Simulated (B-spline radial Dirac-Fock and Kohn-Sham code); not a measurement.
## Core and valence levels of Cm⁷⁺

System: curium as Cm⁷⁺, configuration [Xe] 4f14 5d10 5f5 6s2 6p4; nuclear rms radius 5.8153 fm (A = 247).

Level of theory: multi-electron Dirac-Fock with separately optimised hole states, Breit and Lamb-shift corrections added in first order; a radial B-spline solver. Correlation energy is missing from these numbers. Energies are counted from the vacuum level. Subshells whose hole state is unreliable or did not converge are left out.

All terms are in eV, carry their sign (relaxation lowers the binding energy) and add up to the binding energy; ⟨r⟩ is the mean radius of the orbital in the initial state.

| subshell | −ε (Koopmans) | relaxation | Gaunt | retardation | self-energy | vacuum polarisation | binding energy | ⟨r⟩ (bohr) |
| --- | --- | --- | --- | --- | --- | --- | --- | --- |
| K | 129298.9 | -106.15 | -617.45 | 60.02 | -406.76 | 108.30 | 128336.9 | 0.013 |
| L1 | 24823.3 | -62.55 | -76.80 | 6.07 | -68.50 | 17.71 | 24639.3 | 0.053 |
| L2 | 23950.3 | -68.71 | -129.04 | 11.87 | -7.47 | 2.43 | 23759.4 | 0.043 |
| L3 | 19206.1 | -61.73 | -79.86 | 19.49 | -6.36 | -0.51 | 19077.1 | 0.053 |
| M1 | 6513.9 | -34.62 | -15.48 | 1.25 | -16.10 | 4.18 | 6453.1 | 0.138 |
| M2 | 6116.2 | -36.34 | -25.89 | 1.92 | -2.18 | 0.63 | 6054.4 | 0.129 |
| M3 | 5000.3 | -32.50 | -15.51 | 4.00 | -1.71 | -0.16 | 4954.4 | 0.148 |
| M4 | 4380.5 | -36.38 | -11.53 | 1.15 | 0.99 | -0.18 | 4334.6 | 0.128 |
| M5 | 4161.4 | -35.15 | -8.12 | 1.25 | 0.44 | -0.17 | 4119.6 | 0.134 |
| N1 | 1820.4 | -15.26 | -3.64 | 0.30 | -4.35 | 1.14 | 1798.6 | 0.298 |
| N2 | 1637.5 | -15.48 | -6.18 | 0.43 | -0.50 | 0.16 | 1615.9 | 0.296 |
| N3 | 1336.6 | -13.52 | -3.32 | 0.97 | -0.38 | -0.06 | 1320.3 | 0.332 |
| N4 | 1046.6 | -13.87 | -1.95 | 0.16 | 0.31 | -0.06 | 1031.2 | 0.328 |
| N5 | 991.8 | -13.30 | -1.12 | 0.19 | 0.17 | -0.06 | 977.7 | 0.338 |
| N6 | 609.3 | -14.32 | 0.02 | -0.10 | 0.28 | -0.05 | 595.1 | 0.324 |
| N7 | 594.7 | -14.02 | 0.40 | -0.10 | 0.23 | -0.04 | 581.2 | 0.330 |
| O1 | 501.7 | -5.27 | -0.83 | 0.06 | -1.11 | 0.29 | 494.8 | 0.617 |
| O2 | 425.7 | -4.99 | -1.38 | 0.08 | -0.09 | 0.03 | 419.4 | 0.639 |
| O4 | 235.9 | -3.50 | -0.25 | 0.01 | 0.09 | -0.02 | 232.3 | 0.783 |
| O5 | 224.4 | -3.25 | -0.09 | 0.02 | 0.06 | -0.02 | 221.1 | 0.809 |
| O6,7 | 102.0 | -1.78 | 0.14 | -0.03 | 0.05 | -0.01 | 100.3 | 1.068 |
| P1 | 149.5 | -0.82 | -0.18 | 0.01 | -0.26 | 0.07 | 148.3 | 1.294 |
| P2,3 | 113.6 | -0.55 | -0.18 | 0.04 | -0.01 | 0.00 | 112.9 | 1.553 |

For the deepest level, K (1s), the Breit terms make up -0.434 % of the binding energy, QED -0.233 % and orbital relaxation -0.083 %.

Going to the tabulated ground configuration of the next ion removes an electron from P2,3 (6p), computed at 112.9 eV. NIST lists 112 ± 6 eV as the ionisation energy of this species (theoretical), -0.93 eV from the computed value, within the stated uncertainty.
